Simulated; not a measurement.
Program: an electronic-structure code.

input.yaml

```yaml
crystal:
  periodic: [false, false, false]
  atoms:
    - { symbol: Ge, position_ang: [0.238688, 0.027027, -0.017013] }
    - { symbol: Cl, position_ang: [0.342546, 0.188881, 2.136951] }
    - { symbol: F, position_ang: [1.871725, -0.192731, -0.57384] }
    - { symbol: F, position_ang: [-0.253715, 1.574463, -0.632382] }
    - { symbol: H, position_ang: [-0.668237, -1.105702, -0.51163] }
    - { symbol: Br, position_ang: [-3.328638, -0.310301, 1.357752] }
    - { symbol: H, position_ang: [-2.157269, -0.062737, 2.162062] }
basis:
  gaussian: { orbitals: def2-SVP }
hamiltonian:
  xc: pbe
  dispersion: d4
neb:
  order_check: false
  images: 7
  f_tol: 0.05
  max_iterations: 8
  final_atoms:
    - { symbol: Ge, position_ang: [-0.41471096, 0.23525334, -0.34897372] }
    - { symbol: Cl, position_ang: [-0.21186564, -1.26086849, 2.83800628] }
    - { symbol: F, position_ang: [0.96704601, 1.08547723, 0.27381457] }
    - { symbol: F, position_ang: [-0.55997708, 0.77892811, -1.99798531] }
    - { symbol: H, position_ang: [-0.23155642, -1.28767019, -0.31384459] }
    - { symbol: Br, position_ang: [-2.2948261, 0.9981913, 0.75822393] }
  initial_path: idpp
```

Command:

```bash
$ dft run input.yaml --threads 4 --pin off --max-ram 5120MiB --backend cpu --events-out ev --progress --plain --runs-dir out
```

Question: Does this input run?

Answer: The input was rejected before any iteration.

```
Error: invalid value for `neb.final_atoms`: lists 6 atoms but crystal.atoms has 7 — the final endpoint must contain the same atoms in the same order
```

Cost: the PBE-D4/def2-SVP path search behind this (7 atoms in its input) lasted 0.03 s of wall time on 4 threads of Arm Neoverse V2. The host was shared, and the program was a development build.
